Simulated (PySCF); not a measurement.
lithium hydride (HLi), singlet, at a GFN2-xTB geometry (such geometries of metal compounds can be far from the true shape).

PySCF was given this input:
```python
from pyscf import gto, scf, dft, tdscf

mol = gto.Mole()
mol.atom = '''
    Li   -0.00000000   -0.00000000   -0.34356182
    H     0.00000000    0.00000000    1.03068545
'''
mol.basis = 'def2-svp'
mol.verbose = 4
mol.build()

mf = dft.RKS(mol)
mf.xc = 'lc_wpbe'
mf.kernel()
td = mf.TDA()
td.nstates = 5
td.kernel()
td.analyze()
```

### Question
What does this run give for the nuclear repulsion energy, total energy, excitation energies found, HOMO energy?

### Answer

```json
{
  "nuclear_repulsion_energy": "1.1552 Eh",
  "total_energy": "-8.0469 Eh",
  "excitation_energies_found": "4.28, 5.57, 5.57, 6.72, 9.86 eV",
  "HOMO energy": "-8.26 eV"
}
```
